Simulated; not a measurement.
Results of a calculation; reference values are marked as such.
Species: Ds2+. Configuration: [Rn] 5f13 6d7 7s2 (not the ground configuration).

Code: a radial shooting solver on a logarithmic mesh with Libxc functionals. Model: scalar-relativistic Kohn-Sham, LDA (Slater exchange, Perdew-Wang correlation), spin-polarised, spherical densities, finite nucleus; open shells are filled with parallel spins first (spin-orbit coupling, left out, can overturn this in heavy ions); Fermi nuclear charge, rms radius 6.05 fm (estimated from 0.836 A^(1/3) + 0.57 fm).

Energy parts (eV):
| part | energy |
|---|---|
| total | -1214991.07 |
| kinetic | 1582310.33 |
| electron-nucleus | -3212482.86 |
| Hartree | 432517.16 |
| exchange-correlation | -17335.69 |

Orbitals (lengths in bohr, moments of r in powers of bohr; r(90%) holds 90 % of the orbital's charge):
| orbital | occ. | eigenvalue (eV) | r(90%) |
|---|---|---|---|
| 1s up | 1 | -182819.9 | 0.0193 |
| 1s down | 1 | -182819.9 | 0.0193 |
| 2s up | 1 | -36905.44 | 0.0674 |
| 2s down | 1 | -36905.31 | 0.0674 |
| 2p up | 3 | -28116.43 | 0.0700 |
| 2p down | 3 | -28116.30 | 0.0700 |
| 3s up | 1 | -9859.345 | 0.164 |
| 3s down | 1 | -9859.039 | 0.164 |
| 3p up | 3 | -7507.998 | 0.180 |
| 3p down | 3 | -7507.669 | 0.180 |
| 3d up | 5 | -6020.407 | 0.171 |
| 3d down | 5 | -6020.094 | 0.171 |
| 4s up | 1 | -2803.491 | 0.339 |
| 4s down | 1 | -2803.204 | 0.339 |
| 4p up | 3 | -2041.805 | 0.381 |
| 4p down | 3 | -2041.536 | 0.381 |
| 4d up | 5 | -1475.853 | 0.402 |
| 4d down | 5 | -1475.552 | 0.402 |
| 4f up | 7 | -941.9904 | 0.396 |
| 4f down | 7 | -941.6261 | 0.396 |
| 5s up | 1 | -733.3541 | 0.660 |
| 5s down | 1 | -732.4823 | 0.660 |
| 5p up | 3 | -480.1725 | 0.766 |
| 5p down | 3 | -479.1868 | 0.766 |
| 5d up | 5 | -275.4722 | 0.881 |
| 5d down | 5 | -274.4269 | 0.881 |
| 6s up | 1 | -148.0953 | 1.36 |
| 6s down | 1 | -146.6852 | 1.35 |
| 5f up | 7 | -87.4357 | 1.12 |
| 5f down | 6 | -86.2540 | 1.12 |
| 6p up | 3 | -80.6375 | 1.71 |
| 6p down | 3 | -78.9008 | 1.71 |
| 6d up | 5 | -29.6712 | 2.48 |
| 7s up | 1 | -28.0471 | 3.23 |
| 6d down | 2 | -27.9228 | 2.52 |
| 7s down | 1 | -26.8186 | 3.30 |

The highest occupied level is 7s down at -26.819 eV. Spin moment in Bohr magnetons: 4. The electron density at the nucleus is 3.346e+07 e/bohr^3 (large components only). The spin density at the nucleus is -12.21 e/bohr^3 (1s -1.31, 2s -10.92, 3s -12.67, 4s 13.30, 5s -35.96, 6s -60.04, 7s 95.39). The density falls to 0.001 e/bohr^3 at r = 3.90 bohr. Summed over all electrons, <r^2> = 63.81 bohr^2, which gives a Langevin (diamagnetic) susceptibility term of -50.5 x 10^-6 cm^3/mol.

Time and hardware: the calculation behind this took 0.46 s of wall time on one thread (processor not recorded).
